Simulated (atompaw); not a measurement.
Cutoff test, americium, PAW (atompaw)

americium (Am), PAW, made with atompaw 4.2.0.5 (PBE, scalar-relativistic). Core [Rn] 5f6, reference 6d1 7s1.5 7p0 (charge +0.5). Waves: 7s (bound): rc 3.00 bohr; 7s channel at 3.7 Ry: rc 3.00 bohr; 7p (bound, empty): rc 3.00 bohr; 7p channel at 2.35 Ry: rc 3.00 bohr; 6d (bound): rc 3.00 bohr; 6d channel at 0.7 Ry: rc 3.00 bohr. Local part: bessel scheme, radius 2.40 bohr. Core correction: smooth core density matched at 1.55 bohr. Augmentation charge: gaussian compensation charge, radius 2.45 bohr; PAW radius 3.00 bohr; waves and projectors: custom polynom2 7 10 vanderbiltortho.

The pseudo-atom Hamiltonian at the reference potential is diagonalised in spherical Bessel functions j_l(qr) that vanish at 20 bohr, with q² up to the cutoff. All-electron valence levels (Ry): 7s -0.5151, 7p -0.2340, 6d -0.3574.

Q: How do the lowest levels (Ry) of each channel move with the cutoff, and are there ghosts?

A:

```
cutoff (Ry)     s #1     p #1     p #2     d #1    f #1  Σ f·Δε (mRy)
          8  -0.5148  -0.9335  -0.2326  -0.3463  0.0155          11.5
         10  -0.5149  -0.9859  -0.2335  -0.3523  0.0155           5.4
         12  -0.5149  -0.9920  -0.2336  -0.3554  0.0155           2.3
         15  -0.5150  -0.9940  -0.2337  -0.3559  0.0155           1.6
         18  -0.5151  -0.9966  -0.2338  -0.3563  0.0155           1.2
         21  -0.5151  -0.9972  -0.2339  -0.3569  0.0155           0.6
         25  -0.5151  -0.9975  -0.2339  -0.3570  0.0155           0.4
         30  -0.5151  -0.9982  -0.2339  -0.3571  0.0155           0.3
        400  -0.5151  -0.9986  -0.2339  -0.3574  0.0155           0.0
```

Result: ghost state, extra bound levels that the all-electron valence spectrum of the same l lacks: p at -13.6 eV (a true bound ghost makes a file unfit for plane-wave use); 10 mRy is reached at 10 Ry and 1 mRy at 21 Ry.

Run time: the atompaw run behind this took 13 s of wall time on one thread (processor not recorded).
